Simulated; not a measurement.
The numbers below are computed, except where a source is named.
All-electron atom: Og I in [Rn] 5f14 6d10 7s2 7p6 (a chosen configuration; the ground configuration is not known).

Level of theory: non-relativistic Kohn-Sham, exchange-only PBE, spin-polarised, spherical densities, point nucleus; relativity is left out, which matters for an element this heavy (a radial shooting solver on a logarithmic mesh with Libxc functionals).

Energy parts (eV):
total: -1260485.58
kinetic: 1260485.58
electron-nucleus: -2982579.08
Hartree: 479115.16
exchange: -17507.25

Orbitals (lengths in bohr, moments of r in powers of bohr; <r^-3> diverges for s and p1/2):
| orbital | occ. | eigenvalue (eV) | <r^-3> | <r^4> |
|---|---|---|---|---|
| 1s | 2 | -168439.4 | - | 1.201e-07 |
| 2s | 2 | -30754.01 | - | 0.00001807 |
| 2p | 6 | -29991.69 | 61120 | 0.00001105 |
| 3s | 2 | -8457.176 | - | 0.0005389 |
| 3p | 6 | -8063.580 | 14560 | 0.0004564 |
| 3d | 10 | -7327.368 | 2719 | 0.0002773 |
| 4s | 2 | -2479.326 | - | 0.008768 |
| 4p | 6 | -2282.279 | 4224 | 0.008589 |
| 4d | 10 | -1911.141 | 746.7 | 0.007935 |
| 4f | 14 | -1386.703 | 216.2 | 0.006089 |
| 5s | 2 | -657.1997 | - | 0.1161 |
| 5p | 6 | -568.1735 | 1246 | 0.1274 |
| 5d | 10 | -404.8974 | 201.2 | 0.1569 |
| 5f | 14 | -190.8538 | 47.37 | 0.2482 |
| 6s | 2 | -131.2345 | - | 1.826 |
| 6p | 6 | -98.5869 | 287.8 | 2.375 |
| 6d | 10 | -44.1092 | 36.31 | 4.874 |
| 7s | 2 | -13.8959 | - | 58.52 |
| 7p | 6 | -6.3916 | 34.14 | 136.8 |

The highest occupied level is 7p at -6.392 eV. The density falls to 0.001 e/bohr^3 at r = 4.97 bohr.

Run time: the run behind this took 0.32 s of wall time on one thread (processor not recorded).
